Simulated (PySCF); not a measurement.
Screening by computed properties: pick the candidate that meets the target.

Each SMILES stands for a single optimised conformer of the isolated species, non-relativistic unless stated. Electronic properties by PySCF.

Dipoles, sizes and rotational constants follow the conformer. The torsions of the flexible species, by atom-mapped SMILES:
- `[CH3:1][C:2](=[O:3])/[CH:4]=[CH:5]/[c:6]1[cH:7][cH:8][cH:9][cH:10][cH:11]1`: C1–C2–C4–C5 179°, C4–C5–C6–C7 171°
- `[CH:1]#[C:2][Si@@:3]([CH3:4])([PH2:5])[SiH2:6][CH:7]=[CH2:8]`: C2–Si3–Si6–C7 169°, Si3–Si6–C7–C8 -104°, H–P5–Si3–C2 163°, H–P5–Si3–C2 71°
- `[CH3:1][O:2][CH2:3][C@H:4]([CH2:5][F:6])[O:7][SiH3:8]`: C1–O2–C3–C4 -179°, O2–C3–C4–C5 -59°, C3–C4–C5–F6 165°, C3–C4–O7–Si8 -173°
- `[CH:1]#[C:2][c:3]1[cH:4][cH:5][cH:6][cH:7][c:8]1[CH:9]=[CH2:10]`: C7–C8–C9–C10 15°
- `[N:1]#[C:2][CH2:3][C@H:4]([Cl:5])[SiH2:6][CH2:7][CH2:8][SiH3:9]`: C2–C3–C4–Cl5 -64°, C3–C4–Si6–C7 180°, C4–Si6–C7–C8 175°, Si6–C7–C8–Si9 178°
- `[CH:1]#[C:2][c:3]1[cH:4][cH:5][cH:6][c:7]([O:8][CH2:9][CH3:10])[cH:11]1`: C6–C7–O8–C9 180°, C7–O8–C9–C10 180°
- `[CH3:1][N:2]([SiH3:3])[CH2:4]/[CH:5]=[CH:6]\[F:7]`: C1–N2–C4–C5 72°, N2–C4–C5–C6 -132°

Task: Wanted: smallest rotational constant between 0.46 GHz and 0.64 GHz (GFN2-xTB) and HOMO energy below -6.6 eV (PBE0/pcSseg-1), at GFN2-xTB geometries. Which candidate meets both?
A. `COC[C@H](CF)O[SiH3]`
B. `C(=C)[SiH2][Si@](P)(C#C)C`
C. `C#Cc1cccc(OCC)c1`
D. `C#CC1=CC=CC=C1C=C`
E. `CC(=O)/C=C/C1=CC=CC=C1`
F. `c1ccc2ccccc2c1`
G. `N#CC[C@H](Cl)[SiH2]CC[SiH3]`

Result: B. Computed values:
| species | smallest rotational constant | HOMO energy |
| --- | --- | --- |
| N#CC[C@H](Cl)[SiH2]CC[SiH3] | 0.305 GHz | -8.21 eV |
| CC(=O)/C=C/C1=CC=CC=C1 | 0.428 GHz | -6.94 eV |
| C#Cc1cccc(OCC)c1 | 0.500 GHz | -6.51 eV |
| C(=C)[SiH2][Si@](P)(C#C)C | 0.607 GHz | -7.10 eV |
| COC[C@H](CF)O[SiH3] | 0.680 GHz | -7.73 eV |
| C#CC1=CC=CC=C1C=C | 0.785 GHz | -6.64 eV |
| c1ccc2ccccc2c1 | 0.896 GHz | -6.38 eV |

Task: Wanted: HOMO–LUMO gap between 6 eV and 6.5 eV (PBE0/pcSseg-1) and dipole moment below 3 D (PBE0/pcSseg-1), at GFN2-xTB geometries. Which candidate meets both?
A. `C([SiH2][Si@@](P)(C)C#C)=C`
B. `C#Cc1ccccc1C=C`
C. `C([SiH2][C@H](CC#N)Cl)C[SiH3]`
D. `COC[C@H](CF)O[SiH3]`
E. `c1ccc2ccccc2c1`
F. `C(/C=C\F)N([SiH3])C`
G. `CC(=O)/C=C/c1ccccc1`

Result: A. Computed values:
| species | HOMO–LUMO gap | dipole moment |
| --- | --- | --- |
| CC(=O)/C=C/c1ccccc1 | 4.85 eV | 3.49 D |
| c1ccc2ccccc2c1 | 5.19 eV | 0.00 D |
| C#Cc1ccccc1C=C | 5.29 eV | 0.56 D |
| C([SiH2][Si@@](P)(C)C#C)=C | 6.38 eV | 1.28 D |
| C(/C=C\F)N([SiH3])C | 6.65 eV | 0.96 D |
| C([SiH2][C@H](CC#N)Cl)C[SiH3] | 8.01 eV | 4.84 D |
| COC[C@H](CF)O[SiH3] | 8.27 eV | 2.31 D |

Time and hardware: 8 timed runs behind this (PBE0/pcSseg-1 NMR shielding; inputs of 17 to 21 atoms) took 31 s to 2.5 min of wall time each (median 51 s), on one thread of various Arm Neoverse and Intel Xeon processors (where recorded). Some hosts were shared with other jobs.
